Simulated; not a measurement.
Bk IV, configuration [Rn] 5f6 7s2 (not the ground configuration).

All-electron calculation, Dirac Kohn-Sham, PBE, spin-unpolarised, spherical densities, point nucleus; open shells fill j = l - 1/2 first. Program: a radial shooting solver on a logarithmic mesh with Libxc functionals.

Energy parts (hartree):
total: -32226.8538
kinetic: 40875.7525
electron-nucleus: -84347.7862
Hartree: 11772.5867
exchange-correlation: -527.4068

Orbitals (lengths in bohr, moments of r in powers of bohr; <r^-3> diverges for s and p1/2; r(max) is where P^2 peaks; r(90%) holds 90 % of the orbital's charge):
orbital	occ.	eigenvalue (hartree)	r(max)	<r^-3>	r(90%)	small-component weight
1s1/2	2	-4852.873	0.007332	-	0.0234	1.45e-01
2s1/2	2	-926.2328	0.04463	-	0.0826	3.45e-02
2p1/2	2	-894.2323	0.03137	-	0.0712	3.46e-02
2p3/2	4	-710.4001	0.04098	42900	0.0857	2.86e-02
3s1/2	2	-238.9257	0.1264	-	0.201	1.19e-02
3p1/2	2	-224.4636	0.1167	-	0.193	1.19e-02
3p3/2	4	-181.5114	0.1356	10890	0.220	1.01e-02
3d3/2	4	-159.2708	0.1039	1949	0.196	9.98e-03
3d5/2	6	-150.8453	0.1088	1451	0.203	9.56e-03
4s1/2	2	-63.92467	0.2806	-	0.420	4.42e-03
4p1/2	2	-57.32441	0.2762	-	0.422	4.31e-03
4p3/2	4	-45.82596	0.3123	2961	0.474	3.62e-03
4d3/2	4	-35.52789	0.2993	503.0	0.478	3.41e-03
4d5/2	6	-33.45732	0.3094	363.8	0.494	3.25e-03
4f5/2	6	-19.89755	0.2598	92.84	0.491	2.91e-03
4f7/2	8	-19.33405	0.2642	86.25	0.499	2.84e-03
5s1/2	2	-15.75521	0.5748	-	0.847	1.50e-03
5p1/2	2	-13.09355	0.5884	-	0.882	1.40e-03
5p3/2	4	-10.19033	0.6610	745.1	0.994	1.15e-03
5d3/2	4	-6.31636	0.7036	108.0	1.11	9.44e-04
5d5/2	6	-5.88003	0.7265	76.95	1.15	8.90e-04
5f5/2	6	-1.65827	0.8680	11.15	1.67	5.01e-04
5f7/2	0	-1.59353	0.8838	10.16	1.71	4.82e-04
6s1/2	2	-3.42677	1.193	-	1.81	3.93e-04
6p1/2	2	-2.59742	1.285	-	2.01	3.27e-04
6p3/2	4	-2.06259	1.466	132.7	2.31	2.50e-04
7s1/2	2	-1.00692	2.664	-	4.02	8.70e-05

The highest occupied level is 7s1/2 at -27.400 eV. The configuration is held as typed, so some empty levels lie below it. Summed over all electrons, <r^2> = 61.30 bohr^2, which gives a Langevin (diamagnetic) susceptibility term of -48.5 x 10^-6 cm^3/mol. The density falls to 0.001 e/bohr^3 at r = 4.27 bohr.

Run time: the run behind this took 0.17 s of wall time on one thread (processor not recorded).
